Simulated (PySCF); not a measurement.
chloro(fluoromethyl)silane (CH₄ClFSi), SMILES FC[SiH2]Cl. Atoms are numbered in the order given.

```xyz
8

F      1.9571    -0.2231     0.7951
C      1.3016    -0.8718    -0.2399
Si    -0.5679    -0.6934    -0.0227
Cl    -1.0860     1.2917    -0.2482
H      1.6295    -0.4431    -1.2039
H      1.5880    -1.9404    -0.2375
H     -0.9704    -1.1369     1.3347
H     -1.2567    -1.4912    -1.0726
```

The structure is a stationary point at ωB97X-D3(BJ)/def2-SVP. The values are those of a single conformer.

The numbers are results of PySCF with PBE/def2-TZVP, not measurements.

ESP charges are fitted to the potential on shells at 1.4 to 2.0 van der Waals radii. Atomic charges (e):

| atom | meta-Löwdin | ESP fit | IAO |
|---|---|---|---|
| F1 | -0.30 | -0.19 | -0.31 |
| C2 | -0.16 | -0.01 | -0.26 |
| Si3 | 0.64 | 0.18 | 0.77 |
| Cl4 | -0.28 | -0.12 | -0.30 |
| H5 | 0.13 | 0.09 | 0.16 |
| H6 | 0.13 | 0.10 | 0.16 |
| H7 | -0.08 | 0.00 | -0.11 |
| H8 | -0.08 | -0.04 | -0.12 |

Computed Mayer and Wiberg (Löwdin basis) orders of the bonds:
| bond | Mayer | Wiberg |
|---|---|---|
| F1–C2 | 1.01 | 1.68 |
| C2–Si3 | 0.99 | 1.19 |
| Si3–Cl4 | 1.18 | 1.86 |
| C2–H5 | 0.93 | 0.89 |
| C2–H6 | 0.92 | 0.89 |
| Si3–H7 | 0.93 | 0.94 |
| Si3–H8 | 0.91 | 0.93 |
